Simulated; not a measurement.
`NC#C[SiH3]` + `[OH][Mg][N]([SiH3])[SiH3]` → `[SiH3][O][Mg][N]([SiH3])[SiH3]` + `C#CN`  (ligand exchange at the Si–C bond)

Gas-phase electronic energies from the program, PBE0-D4/def2-TZVP geometries. CBS: MP2 limit from def2 TZ/QZ plus the TZ coupled-cluster correction, frozen cores. This one scheme is used for every species. Functionals use def2-TZVPP. B3LYP here is the variant with VWN-RPA as its local correlation; programs differ in this. For Mg outer-core shells are correlated without core-valence functions, which leaves a few kJ/mol of doubt a bond. One conformer a species, not always the lowest.

| level | ΔE (eV) |
| --- | --- |
| BLYP-D4 | -0.72 |
| B3LYP | -0.76 |
| CCSD(T)/def2-SVP | -0.77 |
| HF/def2-QZVPP | -0.97 |

**Question.** What does CCSD(T)/CBS give? (An estimate is asked.)

**Answer.** The calculation gave: -0.83 eV. The listed levels differ from it by 0.11, 0.07, 0.06, -0.14 eV.

Largest T1 diagnostic among the species: 0.013.

From BLYP to BHLYP (50 % exact exchange), in def2-TZVPP and without D4, ΔE moves by −0.12 eV. At CCSD(T), def2-SVP lies +0.06 eV from the extrapolated value and def2-TZVPP +0.03 eV.

CCSD(T)/CBS has its own doubt, a few kJ/mol and more with outer-core shells, so smaller differences from it don't rank the levels.

Wall-clock times of runs on species here (6 to 15 atoms): BLYP-D4/def2-TZVPP single point (4 runs), 0.5 to 2.4 s each on 2 to 4 threads, plus one NVIDIA H100 GPU for one of the runs; CCSD(T)/def2-QZVPP single point, 2.9 min on 2 threads. They ran on Arm Neoverse V1 or Intel Xeon 6975P-C (where recorded). Some hosts and some GPUs were shared, so the times are rough. The program was a development build.
